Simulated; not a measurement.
The multiplicity was assumed; other spin states weren't computed.

# B8 wheel (charge 0, multiplicity 3)

These are PBE-D3(BJ)/def2-SVPD // PBE0-D3(BJ)/def2-SVP values and carry that method's errors.

```json
{
 "highest_occupied_spin_orbital": "-6.27 eV",
 "dipole_moment": "0.00 D",
 "total_energy": "-198.1179 Ha",
 "cost": "about 7 core-seconds (a rough figure)"
}
```

Bond lengths (Å): B1–B2 1.804, B1–B3 1.804, B1–B4 1.804, B1–B5 1.804, B1–B6 1.804, B1–B7 1.804, B1–B8 1.804, B2–B3 1.565, B2–B8 1.565, B3–B4 1.565, B4–B5 1.565, B5–B6 1.565, B6–B7 1.565, B7–B8 1.565. Bond angles (°): B2–B1–B3 51.4, B2–B1–B4 102.9, B2–B1–B5 154.3, B2–B1–B6 154.3, B2–B1–B7 102.9, B2–B1–B8 51.4, B3–B1–B4 51.4, B3–B1–B5 102.9, B3–B1–B6 154.3, B3–B1–B7 154.3, B3–B1–B8 102.9, B4–B1–B5 51.4, B4–B1–B6 102.9, B4–B1–B7 154.3, B4–B1–B8 154.3, B5–B1–B6 51.4, B5–B1–B7 102.9, B5–B1–B8 154.3, B6–B1–B7 51.4, B6–B1–B8 102.9, B7–B1–B8 51.4, B1–B2–B3 64.3, B1–B2–B8 64.3, B3–B2–B8 128.6, B1–B3–B2 64.3, B1–B3–B4 64.3, B2–B3–B4 128.6, B1–B4–B3 64.3, B1–B4–B5 64.3, B3–B4–B5 128.6, B1–B5–B4 64.3, B1–B5–B6 64.3, B4–B5–B6 128.6, B1–B6–B5 64.3, B1–B6–B7 64.3, B5–B6–B7 128.6, B1–B7–B6 64.3, B1–B7–B8 64.3, B6–B7–B8 128.6, B1–B8–B2 64.3, B1–B8–B7 64.3, B2–B8–B7 128.6.
Charge 0, spin multiplicity 3.
